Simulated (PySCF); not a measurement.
**How methods differ on the ionisation energy of Am(90+)**

Am(90+) [He] 2s2 2p1 (2P) → Am(91+) [He] 2s2 (1S), as a difference of total energies. Computed with PySCF 2.14 in an uncontracted even-tempered set (18 s from 80 bohr⁻², ratio 2.2; 13 p from 100 bohr⁻², ratio 2.2; 5 d from 380 bohr⁻², ratio 2.4; 5 f from 570 bohr⁻², ratio 2.4; 4 g from 860 bohr⁻², ratio 2.4), with the spin-free X2C one-electron Hamiltonian (Gaussian nucleus). Correlated levels: nothing frozen; virtual orbitals above 40 to 60 times the deepest correlated orbital energy dropped. The calculations carry no spin-orbit coupling.

| method | ionisation energy (eV) |
| --- | --- |
| UHF | 30867.7 |
| LDA | 30852.2 |
| PBE | 30870.6 |
| PBE0 | 30870.1 |
| r2SCAN | 30875.9 |
| M06-L | 30875.3 |
| B97-3 | 30868.4 |
| MP2 (all electrons) | 30868.1 |
| SCS-MP2 (all electrons) | 30867.9 |

A first-order spin-orbit estimate (lowest level to lowest level, LS coupling) adds 2777.7 eV.

For this ion Breit and QED terms and the two-electron picture change, all absent here, outweigh the differences among the correlated methods.

First order in ζ underestimates the shift of j = l − 1/2 levels at high Z.

For comparison: 34300 ± 300 eV (theoretical estimate listed by NIST; NIST Atomic Spectra Database, ionization energies).
